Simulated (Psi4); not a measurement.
C2H3S, charge -1, singlet, geometry from GFN2-xTB (a gas-phase anion, which may not be bound at this level); Psi4 with TPSS/STO-3G.

Psi4 was given this input:
```
memory 2 GB

molecule {
-1 1
C    -0.08006124   -0.81117984   -0.86736060
S    -0.01910505   -0.02765062    0.83476936
C    -0.01840078    0.66796604   -0.83271756
H     0.96693948   -1.19518896   -1.04221518
H     0.86871850    1.27326695   -1.08423864
H    -0.93920506    1.22361479   -1.02938693
}

set {
  basis sto-3g
  dft_basis_tolerance 1e-8
}

energy('tpss')
print_variables()
```

Output, abridged:

```
   => Loading Basis Set <=

    Name: STO-3G
    Role: ORBITAL
    Keyword: BASIS

         ---------------------------------------------------------
                                   SCF
               by Justin Turney, Rob Parrish, Andy Simmonett
                          and Daniel G. A. Smith
                              RKS Reference
         ---------------------------------------------------------

  ==> Geometry <==

    Molecular point group: c1
    Full point group: C1

    Geometry (in Angstrom), charge = -1, multiplicity = 1:

       Center              X                  Y                   Z               Mass
    ------------   -----------------  -----------------  -----------------  -----------------
         C           -0.064993923540    -0.789301330447    -0.920039698050    12.000000000000
         S           -0.004037733540    -0.005772110447     0.782090261950    31.972071174400
         C           -0.003333463540     0.689844549553    -0.885396658050    12.000000000000
         H            0.982006796460    -1.173310450447    -1.094894278050     1.007825032230
         H            0.883785816460     1.295145459553    -1.136917738050     1.007825032230
         H           -0.924137743540     1.245493299553    -1.082066028050     1.007825032230

  Running in c1 symmetry.

  Rotational constants: A =      0.82265  B =      0.37079  C =      0.27787 [cm^-1]
  Rotational constants: A =  24662.54047  B =  11115.94492  C =   8330.24357 [MHz]
  Nuclear repulsion =   92.063248442531247

  Charge       = -1
  Multiplicity = 1
  Electrons    = 32
  Nalpha       = 16
  Nbeta        = 16

  ==> Algorithm <==

  SCF Algorithm Type is DF.
  DIIS enabled.
  MOM disabled.
  Fractional occupation disabled.
  Guess Type is SAD.
  Energy threshold   = 1.00e-06
  Density threshold  = 1.00e-06
  Integral threshold = 1.00e-12

  ==> Primary Basis <==

  Basis Set: STO-3G
    Blend: STO-3G
    Number of shells: 14
    Number of basis functions: 22
    Number of Cartesian functions: 22
    Spherical Harmonics?: true
    Max angular momentum: 1

  ==> DFT Potential <==

   => LibXC <=

    Version 7.1.2
    S. Lehtola, C. Steigemann, M. J. T. Oliveira, and M. A. L. Marques,  SoftwareX 7, 1–5 (2018) (10.1016/j.softx.2017.11.002)

   => Composite Functional: TPSS <=

    TPSS Meta-GGA XC Functional

    J. Tao, et al., Phys. Rev. Lett., 91, 146401, 2003

    Deriv               =              1
    GGA                 =           TRUE
    Meta                =           TRUE

    Exchange Hybrid     =          FALSE
    MP2 Hybrid          =          FALSE

   => Exchange Functionals <=

    1.0000   XC_MGGA_X_TPSS

   => Correlation Functionals <=

    1.0000   XC_MGGA_C_TPSS

   => LibXC Density Thresholds  <==

    XC_MGGA_C_TPSS:  1.00E-15
    XC_MGGA_X_TPSS:  1.00E-15

   => Molecular Quadrature <=

    Radial Scheme          =       TREUTLER
    Pruning Scheme         =           NONE
    Nuclear Scheme         =       TREUTLER

    Blocking Scheme        =         OCTREE
    BS radius alpha        =              1
    Pruning alpha          =              1
    Radial Points          =             75
    Spherical Points       =            302
    Total Points           =         124387
    Total Blocks           =           1021
    Max Points             =            256
    Max Functions          =             22
    Weights Tolerance      =       1.00E-15

   => Loading Basis Set <=

    Name: (STO-3G AUX)
    Role: JKFIT
    Keyword: DF_BASIS_SCF

  ==> Integral Setup <==

  SCF_SUBTYPE=INCORE selected. In-core MEM_DF algorithm will be used.
  Using in-core AOs.

  ==> MemDFJK: Density-Fitted J/K Matrices <==

    J tasked:                   Yes
    K tasked:                    No
    wK tasked:                   No
    Algorithm:                 Core
    Schwarz Cutoff:           1E-12
    Mask sparsity (%):       0.8264
    Fitting Condition:        1E-10

   => Auxiliary Basis Set <=

  Basis Set: (STO-3G AUX)
    Blend: DEF2-UNIVERSAL-JKFIT
    Number of shells: 106
    Number of basis functions: 332
    Number of Cartesian functions: 393
    Spherical Harmonics?: true
    Max angular momentum: 4

  Minimum eigenvalue in the overlap matrix is 2.4025573902E-01.
  Reciprocal condition number of the overlap matrix is 1.0255755434E-01.
    Using symmetric orthogonalization.

  ==> Pre-Iterations <==

  SCF Guess: Superposition of Atomic Densities via on-the-fly atomic UHF (no occupation information).

   -------------------------
    Irrep   Nso     Nmo
   -------------------------
     A         22      22
   -------------------------
    Total      22      22
   -------------------------

  ==> Iterations <==

                           Total Energy        Delta E     RMS |[F,P]|

   @DF-RKS iter SAD:  -469.58795040779995   -4.69588e+02   0.00000e+00
   @DF-RKS iter   1:  -470.61903779939098   -1.03109e+00   1.03768e-02 DIIS/ADIIS
   @DF-RKS iter   2:  -470.55774762565864    6.12902e-02   1.60614e-02 DIIS/ADIIS
   @DF-RKS iter   3:  -470.65875697926430   -1.01009e-01   1.12398e-03 DIIS/ADIIS
   @DF-RKS iter   4:  -470.65895717398928   -2.00195e-04   1.09008e-03 DIIS/ADIIS
   @DF-RKS iter   5:  -470.65943455665251   -4.77383e-04   1.92729e-04 DIIS/ADIIS
   @DF-RKS iter   6:  -470.65944636874036   -1.18121e-05   1.18915e-05 DIIS
   @DF-RKS iter   7:  -470.65944644381688   -7.50765e-08   1.05461e-06 DIIS
   @DF-RKS iter   8:  -470.65944644459080   -7.73923e-10   1.30217e-07 DIIS
  Energy and wave function converged.

  ==> Post-Iterations <==

   Electrons on quadrature grid:
      Ntotal   =   32.0000014431 ; deviation = 1.443e-06

    Orbital Energies [Eh]
    ---------------------

    Doubly Occupied:

[...]
      16A      0.300452

    Virtual:

[...]
    Final Occupation by Irrep:
              A
    DOCC [    16 ]
    NA   [    16 ]
    NB   [    16 ]

  @DF-RKS Final Energy:  -470.65944644459080

   => Energetics <=

    Nuclear Repulsion Energy =             92.0632484425312470
    One-Electron Energy =                -843.5817063090203192
    Two-Electron Energy =                 319.2029668960358322
    DFT Exchange-Correlation Energy =     -38.3439554741375801
    Empirical Dispersion Energy =           0.0000000000000000
    VV10 Nonlocal Energy =                  0.0000000000000000
    Total Energy =                       -470.6594464445907988

Computation Completed

Properties will be evaluated at   0.000000,   0.000000,   0.000000 [a0]

Properties computed using the SCF density matrix

 Multipole Moments:

 ------------------------------------------------------------------------------------
     Multipole            Electronic (a.u.)      Nuclear  (a.u.)        Total (a.u.)
 ------------------------------------------------------------------------------------

 L = 1.  Multiply by 2.5417464519 to convert [e a0] to [Debye]
 Dipole X            :         -0.5559788            0.8826661            0.3266874
 Dipole Y            :         -0.4185372            1.2816762            0.8631390
 Dipole Z            :          3.9007105           -3.0860210            0.8146895
 Magnitude           :                                                    1.2310372

 ------------------------------------------------------------------------------------

  Variable Map:
  ----------------------------------------------------------------------------
[...]
  Array Variable Map:
  ----------------------------------------------------------------------------
[...]
[...]
```
